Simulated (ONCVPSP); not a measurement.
## What one change does to a pseudopotential (Np, ONCV)

* Element: neptunium
* Generator: ONCVPSP 4.0.1
* Type: optimised norm-conserving Vanderbilt (ONCV)
* Functional: LDA (Perdew-Wang 92)
* Relativity: scalar-relativistic
* Frozen core: [Rn]
* Valence charge: 7
* Reference configuration: 5f4 6d1 7s2
* Partial waves: 7s: rc 3.55 bohr, ncon 3, nbas 8, qcut 1.9 1/bohr, 3 projectors, debl 2.1 Ha; p scattering state at 0.23 Ha: rc 3.85 bohr, ncon 3, nbas 7, qcut 1.7 1/bohr, 1 projector; 6d: rc 2.80 bohr, ncon 4, nbas 9, qcut 2.9 1/bohr, 2 projectors, debl 1.9 Ha; 5f: rc 1.50 bohr, ncon 4, nbas 9, qcut 9.8 1/bohr, 2 projectors, debl 2.4 Ha
* Local potential: polynomial inside 1.35 bohr (lpopt 5, dvloc0 0 Ha)
* Core correction: none

In the p channel the program set the typed energies aside and used 0.050 Ha.

All-electron outer shells of the reference configuration (LDA (PZ), scalar-relativistic, ld1.x):

```json
{"shell": "6p", "level (eV)": "-24.13", "outermost node (bohr)": "0.87", "outermost maximum (bohr)": "1.58"}
{"shell": "7s", "level (eV)": "-4.48", "outermost node (bohr)": "1.71", "outermost maximum (bohr)": "3.38"}
{"shell": "5f", "level (eV)": "-4.41", "outermost node (bohr)": "0.43", "outermost maximum (bohr)": "1.02"}
{"shell": "6d", "level (eV)": "-2.42", "outermost node (bohr)": "1.05", "outermost maximum (bohr)": "2.38"}
```

Change: s: debl 0.35.

Cutoffs: the cutoffs (Ha) at which the residual kinetic energy of the hardest occupied pseudo-wave falls to 1 and 0.1 mHa per electron; they do not see the model core or the augmentation charge, which bear on the density cutoff. Errors are all-electron minus pseudo energies relative to the spin-unpolarised reference configuration.

How do hardness, ghosts and transferability respond?

The potential gets neither clearly harder nor softer (42 Ha and 48 Ha → 42 Ha and 48 Ha); both files keep a bound ghost (p, s); the lowest positive-energy flag moves from s at 78.9 eV to s at 5.0 eV; the errors of the 3 common tests hardly move.

| quantity | base | changed |
| --- | --- | --- |
| cutoff, loose | 42 Ha | 42 Ha |
| cutoff, tight | 48 Ha | 48 Ha |
| bound ghosts | s, p | s, p |
| GHOST(+) flags under 300 eV | s at 78.9 eV, d at 132.7 eV | s at 5.0 eV, d at 132.7 eV |
| tests with a reliable result | 3 of 4 | 3 of 4 |
| error for 5f4 6d1 7s1, meV [ΔE 7.04 eV] | +7.7 | +8.1 |
| error for 5f4 6d1 7s0, meV [ΔE 19.59 eV] | +79 | +80 |
| error for 5f5 6d1 7s0, meV [ΔE 7.60 eV] | -329 | -329 |
| s: phases at 3.61 bohr within 0.05 rad from the reference energy up to (Ha; the scan ends near 5) | n/a | n/a |
| p: phases at 3.90 bohr within 0.05 rad from the reference energy up to (Ha; the scan ends near 5) | 1.4 | 1.4 |
| d: phases at 2.84 bohr within 0.05 rad from the reference energy up to (Ha; the scan ends near 5) | 4.5 | 4.5 |
| f: phases at 1.53 bohr within 0.05 rad from the reference energy up to (Ha; the scan ends near 5) | to the end of the scan | to the end of the scan |

 A true bound ghost makes a file unfit for plane-wave use even where its test errors are small: the radial tests pick states by their node count and pass the ghost by.

The phases are scanned on a grid, which can step over a narrow ghost, so a range of agreement may be shorter than given.

Of two timed runs behind this, the shorter needed 7.1 s of wall time and the longer 9.4 s, on one thread (processor not recorded).
